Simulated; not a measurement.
Consider the substitution at a C–Se bond: `C[Se]P` + `[NH]=[Ta]([NH2])([NH2])[NH2]` → `C[N]=[Ta]([NH2])([NH2])[NH2]` + `P[SeH]`.

Program: an electronic-structure code. Geometries: PBE0-D4/def2-TZVP. ΔE: electronic, gas phase. CCSD(T)/CBS is the MP2 limit (def2-TZVPP, def2-QZVPP) plus CCSD(T) − MP2 in def2-TZVPP, frozen cores. DFT in def2-TZVPP. def2 core potentials past Kr. For Se, Ta outer-core shells are correlated without core-valence functions, which leaves a few kJ/mol of doubt a bond. Scalar relativity is left out up to krypton. One conformer a species, not always the lowest.

`C[Se]P`:

```xyz
8

C    -1.062   -0.757    0.654
Se   -0.182    0.982    0.557
P     1.323    0.430   -1.026
H    -0.358   -1.520    0.977
H    -1.494   -1.015   -0.311
H    -1.855   -0.652    1.394
H     1.154    1.571   -1.854
H     2.475    0.960   -0.391
```

`[NH]=[Ta]([NH2])([NH2])[NH2]`:

Cartesian coordinates in Å:
```
N -1.408 -1.159 0.705
Ta -0.132 -0.109 0.066
N -0.975 1.358 -0.997
N 1.075 -1.194 -1.099
N 0.898 0.657 1.598
H -2.133 -1.754 1.068
H -0.522 1.832 -1.765
H -1.955 1.596 -0.984
H 2.049 -0.981 -1.260
H 0.870 -2.118 -1.448
H 1.384 1.542 1.568
H 0.851 0.330 2.550
```

`C[N]=[Ta]([NH2])([NH2])[NH2]`:

```xyz
15

C    -2.346    1.006   -0.341
N    -1.055    0.453   -0.153
Ta    0.559   -0.240    0.081
N     1.443    0.744    1.585
N     0.342   -2.180    0.527
N     1.586   -0.010   -1.622
H    -2.353    1.738   -1.158
H    -3.083    0.232   -0.587
H    -2.697    1.519    0.563
H     2.167    0.351    2.169
H     1.126    1.614    1.985
H    -0.520   -2.629    0.792
H     1.045   -2.883    0.347
H     1.193    0.244   -2.515
H     2.593    0.042   -1.672
```

`P[SeH]`:

Cartesian coordinates in Å:
```
P -0.596 -0.242 0.569
Se 1.080 0.517 -0.748
H -0.538 -1.595 0.146
H -1.658 0.067 -0.321
H 1.712 1.253 0.354
```

**Question.** Is it downhill or uphill in electronic energy at CCSD(T)/CBS, and by how much? (Best estimate.)

**Answer.** The program gave: Uphill: ΔE = +17.9 kJ/mol.

**Question.** What do these levels give: ωB97M-V, B2PLYP, PBE, PBE0, SCS-MP2/def2-TZVPP, MP2/CBS(def2)? (Best estimate.)

**Answer.** The calculation gave: ωB97M-V 18.3, B2PLYP 13.0, PBE 12.5, PBE0 13.1, SCS-MP2/def2-TZVPP 13.1, MP2/CBS(def2) 16.6 kJ/mol.

Largest T1 diagnostic among the species: 0.018.

Wall-clock times of runs on species here (5 to 15 atoms): PBE0-D4/def2-TZVPP single point (4 runs), 1.6 to 12 s each on 2 threads, plus one NVIDIA H100 GPU for 2 of the runs; wB97M-V/def2-TZVPP single point (4 runs), 6 to 14 s each on 2 threads, plus one NVIDIA H100 GPU for 2 of the runs; CCSD(T)/def2-TZVPP single point (4 runs), 10 to 78 s each on 2 threads, plus one NVIDIA H100 GPU for 2 of the runs; PBE0-D4/def2-TZVP vibrational analysis (3 runs), 38 s to 2.3 min each on 2 threads, plus one NVIDIA H100 GPU for one of the runs. They ran on various AMD EPYC, Arm Neoverse and Intel Xeon processors. The hosts and some GPUs were shared, and the program was a development build.
